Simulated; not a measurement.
Coupled-cluster diagnostics for the cluster NbS2⁺.

Geometry of the singlet (r2SCAN-D4/def2-TZVP):

Cartesian coordinates in Å:
```
Nb 0.703 0.802 0.782
S 0.317 -1.164 -0.210
S -1.019 0.362 -0.573
```

In the def2 sets Nb takes a core potential; there is no spin–orbit coupling. Correlated methods freeze 10 core orbitals; core or outer-core shells of Nb are correlated, in sets that lack core-valence functions. In CCSD on the charge 1 triplet the largest single amplitude is 0.31, so its Hartree–Fock determinant may place the open shell otherwise than the density functionals do. The geometry of the singlet was relaxed on an unsound state (restricted singlet, unstable towards broken spin symmetry). The structure comes from a short search, and lower isomers may exist.

Geometry of the charge 1 triplet (r2SCAN-D4/def2-TZVP):

```xyz
3

Nb    1.039   -0.567    0.661
S    -1.177   -0.170    0.314
S     0.139    0.737   -0.976
```

Geometry of the charge 1 quintet (r2SCAN-D4/def2-TZVP):

Cartesian coordinates in Å:
```
Nb -1.437 -0.323 -0.008
S 0.932 -0.792 0.074
S 0.505 1.115 -0.066
```

Estimate the CCSD(T) correlation energy, the shares of MP2 and (T), T1 and the reference's ⟨S²⟩ for: charge 1, singlet, own geometry in def2-TZVPP; charge 1, triplet, own geometry in def2-TZVPP; charge 1, quintet, own geometry in def2-TZVPP; and the rough time on 4 threads of Intel Xeon Platinum 8488C on a shared host.


```
                          state       basis  correlation (eV)  MP2 share (%)  (T) share (%)     T1  ⟨S²⟩ (pure)  wall time                                          remarks
charge 1, singlet, own geometry  def2-TZVPP           -21.547           92.0            6.5  0.051  0.00 (0.00)       11 s        large T1 (0.051), restricted SCF unstable
charge 1, triplet, own geometry  def2-TZVPP           -20.376           89.6            5.9  0.058  2.90 (2.00)       20 s  large T1 (0.058), spin-contaminated (⟨S²⟩ 2.90)
charge 1, quintet, own geometry  def2-TZVPP           -19.450           90.5            5.1  0.053  6.05 (6.00)       27 s                                 large T1 (0.053)
```
Customary marks for T1 are 0.02 (closed shells), 0.045 (open shells) and about 0.05 (3d metals). T1 exceeds 0.02 in 3 of 3 rows and 0.045 in 3; the higher it lies, the less the single-reference result can be trusted.
